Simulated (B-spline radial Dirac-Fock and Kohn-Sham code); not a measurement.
**Electron momentum distribution of No⁴¹⁺: Compton profiles**

System: the No⁴¹⁺ ion in the configuration 1s2 2s2 2p6 3s2 3p6 3d10 4s2 4p6 4d10 4f14 5s1.

Input file task.json (cfg lists n, l and occupation; rrms is the nuclear radius in fm):

```json
{"items": [{
  "Z": 102,
  "q": 41,
  "cfg": [[1, 0, 2], [2, 0, 2], [2, 1, 6], [3, 0, 2], [3, 1, 6], [3, 2, 10], [4, 0, 2], [4, 1, 6], [4, 2, 10], [4, 3, 14], [5, 0, 1]],
  "A": 259,
  "rrms": 5.8989,
  "do": ["scatter"],
  "s": [0.0, 0.05, 0.06, 0.08, 0.09, 0.12, 0.15, 0.18, 0.23, 0.29, 0.36, 0.45, 0.56, 0.7, 0.87, 1.09, 1.36, 1.69, 2.12, 2.64, 3.3, 4.12, 5.15],
  "pz": [0, 0.1, 0.15, 0.21, 0.31, 0.46, 0.67, 0.98, 1.4, 2.1, 3.1, 4.5, 6.5, 9.6, 14.0, 20.0, 30.0, 44.0, 64.0, 94.0, 140.0],
  "hv_scatter": [5000, 17479.3, 20000, 30000, 50000, 100000, 500000, 1000000]
}]}
```

Run with: `python xray_run.py task.json out`

Level of theory: the impulse approximation on Dirac-Fock orbitals of the configuration average with a finite nucleus; a radial finite-basis atomic code. pz is in atomic units of momentum; subshell profiles are per electron, for a selection of subshells; open shells are spread over both j values by their weights.

```
  pz   J total   J 2p1/2   J 4f5/2   J 5s1/2
   0     2.390    0.0107    0.0373     0.158
0.46     2.383    0.0107    0.0373     0.153
0.67     2.375    0.0107    0.0373     0.147
0.98     2.358    0.0107    0.0373     0.136
 1.4     2.327    0.0107    0.0373     0.117
 2.1     2.264    0.0107    0.0373    0.0807
 3.1     2.163    0.0107    0.0373    0.0416
 4.5     2.011    0.0107    0.0371    0.0244
 6.5     1.727    0.0107    0.0356    0.0215
 9.6     1.206    0.0106    0.0282   0.00600
  14    0.6904    0.0104    0.0141   0.00355
  20    0.3578   0.00977   0.00397  0.000975
  30    0.1486   0.00783  0.000431  0.000357
  44   0.05731   0.00476  2.66e-05  0.000118
  64   0.02080   0.00198  1.06e-06  1.33e-05
  94  0.007415  0.000547    < 1e-6  1.02e-05
 140  0.002457  0.000112    < 1e-6  5.00e-06
```

J(0) = 2.390. The 4f7/2 subshell gives the largest part, 13 %.

Mean momentum ⟨p⟩ by subshell (a.u.): 1s1/2 138, 2s1/2 49.0, 2p1/2 62.9, 2p3/2 46.8, 3s1/2 23.7, 3p1/2 28.2, 3p3/2 23.4, 3d3/2 28.1, 3d5/2 26.8, 4s1/2 13.0, 4p1/2 14.6, 4p3/2 12.8, 4d3/2 14.5, 4d5/2 13.9, 4f5/2 15.6, 4f7/2 15.3, 5s1/2 7.94.

Values without a named source are computed, but for edge energies of neutral atoms, which are taken from tables.
